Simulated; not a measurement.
Consider the ligand exchange at a B–N bond: `BN(C)B(C)F` + CH₃OH → `COB(C)F` + `BNC`.

Computed with an electronic-structure code on PBE0-D4/def2-TZVP structures; ΔE is electronic, products minus reactants. CCSD(T)/CBS adds triple-zeta CCSD(T) − MP2 to the extrapolated MP2 energy (def2 sets, frozen cores). This one scheme is used for every species. DFT in def2-TZVPP. B3LYP here is the variant with VWN-RPA as its local correlation; programs differ in this. HSE06 is defined as in plane-wave codes. One conformer a species, not always the lowest.

`BN(C)B(C)F`:

Z-matrix (Å, degrees):
```
C
N 1 1.465
H 1 1.089 2 109.4
H 1 1.091 2 111.0 3 -120.2
H 1 1.092 2 111.0 3 120.2
B 2 1.439 1 116.8 3 -180.0
B 2 1.408 1 119.9 3 0.1
C 6 1.560 2 127.9 1 -180.0
F 6 1.342 2 115.2 1 -0.1
H 7 1.192 2 120.2 1 -180.0
H 7 1.198 2 119.0 1 0.0
H 8 1.087 6 115.1 2 -1.2
H 8 1.095 6 109.2 2 -123.8
H 8 1.095 6 109.1 2 121.1
```

CH₃OH:

Cartesian coordinates in Å:
```
C -0.312 -0.158 0.067
O 1.043 0.173 0.266
H -0.595 -0.841 0.869
H -0.482 -0.667 -0.890
H -0.969 0.719 0.119
H 1.315 0.773 -0.431
```

`COB(C)F`:

```xyz
11

C     1.532   -0.397    0.416
O     0.862    0.841    0.386
B    -0.424    0.990    0.010
C    -1.389   -0.158   -0.451
F    -0.869    2.248    0.052
H     2.383   -0.359   -0.268
H     1.906   -0.573    1.427
H     0.884   -1.228    0.128
H    -0.993   -0.689   -1.322
H    -2.372    0.234   -0.712
H    -1.521   -0.908    0.335
```

`BNC`:

```xyz
9

B    -0.178    0.297    1.365
N     0.091    0.517    0.026
C     0.090   -0.467   -1.032
H    -0.445   -0.813    1.729
H    -0.135    1.225    2.121
H     0.316    1.449   -0.284
H    -0.163   -1.440   -0.611
H    -0.647   -0.225   -1.805
H     1.071   -0.544   -1.510
```

```json
{"level": "LDA (SPW92)", "ΔE (kcal/mol)": "-14.9", "difference from CCSD(T)/CBS": "-2.2"}
{"level": "revPBE-D4", "ΔE (kcal/mol)": "-13.2", "difference from CCSD(T)/CBS": "-0.5"}
{"level": "r2SCAN-D4", "ΔE (kcal/mol)": "-14.2", "difference from CCSD(T)/CBS": "-1.5"}
{"level": "B3LYP-D4", "ΔE (kcal/mol)": "-14.1", "difference from CCSD(T)/CBS": "-1.4"}
{"level": "HSE06-D4", "ΔE (kcal/mol)": "-13.5", "difference from CCSD(T)/CBS": "-0.8"}
{"level": "PBE-QIDH", "ΔE (kcal/mol)": "-13.2", "difference from CCSD(T)/CBS": "-0.5"}
{"level": "r2SCANh", "ΔE (kcal/mol)": "-14.2", "difference from CCSD(T)/CBS": "-1.5"}
{"level": "RPA@PBE/def2-TZVPP", "ΔE (kcal/mol)": "-12.7", "difference from CCSD(T)/CBS": "0.0"}
{"level": "SCS-MP2/def2-TZVPP", "ΔE (kcal/mol)": "-13.0", "difference from CCSD(T)/CBS": "-0.3"}
{"level": "CCSD/CBS(def2)", "ΔE (kcal/mol)": "-12.8", "difference from CCSD(T)/CBS": "-0.1"}
{"level": "CCSD(T)/CBS", "ΔE (kcal/mol)": "-12.7", "difference from CCSD(T)/CBS": "0"}
```

Largest T1 diagnostic among the species: 0.012.

The D4 term adds +1.1 kcal/mol with B3LYP and +0.6 kcal/mol with PBE0; it sums over pairs of atoms, weighted by their polarisabilities, and B3LYP, whose exchange is more repulsive, gets the larger term. From BLYP to BHLYP (50 % exact exchange), in def2-TZVPP and without D4, ΔE moves by +1.2 kcal/mol. Leaving LDA and LC-ωPBE aside and taking each functional with its dispersion term where it has one, the values, not all of them listed here, spread over 1.4 kcal/mol, from CAM-B3LYP-D4 to revPBE-D4.

CCSD(T)/CBS has its own doubt, a few kJ/mol and more with outer-core shells, so smaller differences from it don't rank the levels.

Wall-clock times of runs on species here (6 to 14 atoms): revPBE-D4/def2-TZVPP single point (4 runs), 0.75 to 2.9 s each on 2 to 4 threads; PBE-D4/def2-TZVPP single point (4 runs), 0.9 to 3.8 s each on 2 to 4 threads; LC-wPBE/def2-TZVPP single point (2 runs), 0.85 to 3.6 s each on 4 threads; B3LYP-D4/def2-TZVPP single point (4 runs), 1.1 to 6.5 s each on 2 to 4 threads; PBE0-D4/def2-TZVP relaxation (4 runs), 4.7 s to 1.9 min each on 2 to 4 threads; CCSD(T)/def2-TZVPP single point (4 runs), 6.5 s to 19 min each on 2 to 4 threads. They ran on Arm Neoverse V1 or Arm Neoverse V2 (where recorded). Some hosts were shared, and the program was a development build.
